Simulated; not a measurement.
Question: The nobelium ion No12+ is in [Hg] 5f7 6p3. Method: scalar-relativistic Kohn-Sham, LDA (Slater exchange, Perdew-Wang correlation), spin-polarised, spherical densities, finite nucleus; Fermi nuclear charge, rms radius of each element as measured or else 0.836 A^(1/3) + 0.57 fm; computed with a radial shooting solver on a logarithmic mesh with Libxc functionals. Open shells are filled with parallel spins first. One electron is removed from 6p, 5d, 5f, 6s in turn, with full relaxation. Which removal costs least, and what does each cost?

Answer: 6p 220.11 eV; 5f 231.17 eV; 6s 266.20 eV; 5d 376.60 eV. The 6p electron leaves first.

Cost: 5 timed runs behind this took 0.23 to 0.24 s of wall time each (median 0.23 s), on one thread (processor not recorded).
